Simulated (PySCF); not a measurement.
# A survey of 29Si NMR shifts

[PySCF 2.14: GFN2-xTB geometry; PBE0/pcSseg-1 with gauge-including orbitals; no relativistic terms; a single conformation; one averaged value for each set of equivalent atoms; isolated molecule]

Shieldings were converted by a linear fit to measured shifts: 29Si: δ = 279.94 − 0.822σ (rms 8.9 ppm, 72 shifts, 25.8 ppm with the 6 outliers that the fit left out vs TMS, solution or neat liquid). A few per cent of atoms miss by over 2 rms, more outside the fitted compound classes.

**Question.** Give the 29Si shifts of `C=C(C)[C@@H]1[SiH2]SCS[C@@H]1F`, `N#CC[C@]1([SiH3])C=CO[SiH2]1`, `C#CC[Si@@](C)(C#N)O[SiH3]`, `C=C[Si@@H](CCC)[SiH2]C`, `CCC/C(=C\[SiH3])C[SiH3]`, `CC(C)[Si@H]1CCC[SiH2]1`, `N[Si@@H]1C[C@@H](C[SiH3])[SiH2]1`.

**Answer.** 
| compound | environment | δ (ppm) |
| --- | --- | --- |
| C=C(C)[C@@H]1[SiH2]SCS[C@@H]1F | silicon bonded to C, S, 2 H, in a 6-membered ring | -32.4 |
| [N:1]#[C:2][CH2:3][C@:4]1([SiH3:5])[CH:6]=[CH:7][O:8][SiH2:9]1 | Si9: silicon bonded to C, O, 2 H, in a 5-membered ring | 1.1 |
| [N:1]#[C:2][CH2:3][C@:4]1([SiH3:5])[CH:6]=[CH:7][O:8][SiH2:9]1 | Si5: silicon bonded to C, 3 H | -55.7 |
| [CH:1]#[C:2][CH2:3][Si@@:4]([CH3:5])([C:6]#[N:7])[O:8][SiH3:9] | Si4: silicon bonded to 3 C, O | -30.4 |
| [CH:1]#[C:2][CH2:3][Si@@:4]([CH3:5])([C:6]#[N:7])[O:8][SiH3:9] | Si9: silicon bonded to O, 3 H | -38.7 |
| [CH2:1]=[CH:2][Si@@H:3]([CH2:4][CH2:5][CH3:6])[SiH2:7][CH3:8] | Si3: silicon bonded to 2 C, Si, H | -41.5 |
| [CH2:1]=[CH:2][Si@@H:3]([CH2:4][CH2:5][CH3:6])[SiH2:7][CH3:8] | Si7: silicon bonded to C, Si, 2 H | -71.0 |
| [CH3:1][CH2:2][CH2:3]/[C:4](=[CH:5]\[SiH3:6])[CH2:7][SiH3:8] | Si8: silicon bonded to C, 3 H | -60.9 |
| [CH3:1][CH2:2][CH2:3]/[C:4](=[CH:5]\[SiH3:6])[CH2:7][SiH3:8] | Si6: silicon bonded to C, 3 H | -81.8 |
| [CH3:1][CH:2]([CH3:3])[Si@H:4]1[CH2:5][CH2:6][CH2:7][SiH2:8]1 | Si4: silicon bonded to 2 C, Si, H, in a 5-membered ring | -21.7 |
| [CH3:1][CH:2]([CH3:3])[Si@H:4]1[CH2:5][CH2:6][CH2:7][SiH2:8]1 | Si8: silicon bonded to C, Si, 2 H, in a 5-membered ring | -70.7 |
| [NH2:1][Si@@H:2]1[CH2:3][C@@H:4]([CH2:5][SiH3:6])[SiH2:7]1 | Si2: silicon bonded to C, N, Si, H, in a 4-membered ring | -20.4 |
| [NH2:1][Si@@H:2]1[CH2:3][C@@H:4]([CH2:5][SiH3:6])[SiH2:7]1 | Si7: silicon bonded to C, Si, 2 H, in a 4-membered ring | -33.8 |
| [NH2:1][Si@@H:2]1[CH2:3][C@@H:4]([CH2:5][SiH3:6])[SiH2:7]1 | Si6: silicon bonded to C, 3 H | -68.5 |

Time and hardware: 7 timed runs behind this (PBE0/pcSseg-1 NMR shielding; inputs of 18 to 24 atoms) took 41 s to 2.8 min of wall time each (median 91 s), on one thread of various Arm Neoverse and Intel Xeon processors (where recorded). Some hosts were shared with other jobs.
